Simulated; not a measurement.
`FB[SiH3]` + `B/C=N\BO` → `B/C=N\BF` + `OB[SiH3]`  (redistribution)

Gas-phase electronic energies from the program, PBE0-D4/def2-TZVP geometries. CCSD(T)/CBS adds triple-zeta CCSD(T) − MP2 to the extrapolated MP2 energy (def2 sets, frozen cores). Double bonds are as drawn, so ΔE can hold a change between cis and trans. Functionals use def2-TZVPP. B3LYP here is the variant with VWN-RPA as its local correlation; programs differ in this. Each species was taken in one conformer, which may not be the lowest. Close contacts that the SMILES don't draw, and that count in the energies: N···B 1.92 Å in `B/C=N\BO`; N···B 1.97 Å in `B/C=N\BF`.

`FB[SiH3]`:

```xyz
7

F     2.110    0.153   -0.564
B     1.135    0.177    0.326
Si   -0.801   -0.119   -0.229
H     1.464    0.376    1.467
H    -1.624    1.023    0.257
H    -1.301   -1.352    0.441
H    -0.982   -0.259   -1.698
```

`B/C=N\BO`:

Cartesian coordinates in Å:
```
B -0.615 -1.030 -0.839
C -1.583 0.038 -0.321
N -0.583 0.575 0.214
B 0.804 0.716 0.429
O 1.343 0.301 1.609
H -0.101 -0.841 -1.903
H -0.386 -1.989 -0.169
H -2.594 0.442 -0.277
H 1.436 1.293 -0.411
H 2.279 0.495 1.667
```

`B/C=N\BF`:

```xyz
9

B     0.437   -0.182   -1.194
C     0.415    1.163   -0.455
N    -0.138    0.603    0.523
B    -0.583   -0.501    1.258
F    -1.882   -0.786    1.303
H     1.382   -0.892   -1.022
H    -0.505   -0.499   -1.853
H     0.680    2.219   -0.480
H     0.194   -1.123    1.918
```

`OB[SiH3]`:

```xyz
8

O    -0.557   -1.638    0.608
B     0.191   -0.822   -0.167
Si   -0.032    1.186   -0.005
H    -0.384   -2.573    0.464
H     0.979   -1.307   -0.941
H    -0.419    1.755   -1.328
H     1.273    1.805    0.369
H    -1.051    1.595    1.000
```

| level | ΔE (kcal/mol) | difference from CCSD(T)/CBS |
| --- | --- | --- |
| BLYP-D4 | -4.8 | -0.5 |
| B97M-V | -4.7 | -0.4 |
| B3LYP-D4 | -4.8 | -0.5 |
| ωB97X-V | -4.2 | 0.1 |
| ωB97M-V | -4.2 | 0.1 |
| PBE | -4.3 | 0.0 |
| B3LYP | -4.8 | -0.5 |
| r2SCAN0 | -4.3 | 0.0 |
| CCSD(T)/def2-SVP | -4.9 | -0.6 |
| SCS-MP2/def2-QZVPP | -4.1 | 0.2 |
| CCSD(T)/CBS | -4.3 | 0 |

Largest T1 diagnostic among the species: 0.016.

Leaving LDA and LC-ωPBE aside and taking each functional with its dispersion term where it has one, the values, not all of them listed here, spread over 0.7 kcal/mol, from BLYP-D4 to PBE-QIDH.

CCSD(T)/CBS has its own doubt, a few kJ/mol and more with outer-core shells, so smaller differences from it don't rank the levels.

Wall times of runs on species here (7 to 10 atoms): BLYP-D4/def2-TZVPP single point (4 runs), 1.1 to 2.8 s each; CCSD(T)/def2-SVP single point (4 runs), 1.1 to 6 s each; B3LYP-D4/def2-TZVPP single point (4 runs), 1.9 to 5.5 s each; wB97M-V/def2-TZVPP single point (4 runs), 4.2 to 14 s each; PBE0-D4/def2-TZVP relaxation (4 runs), 7.5 to 48 s each; PBE0-D4/def2-TZVP vibrational analysis (4 runs), 35 s to 2.8 min each. They ran on 2 threads of various AMD EPYC and Arm Neoverse processors (where recorded). Some hosts were shared, so the times are rough. The program was a development build.
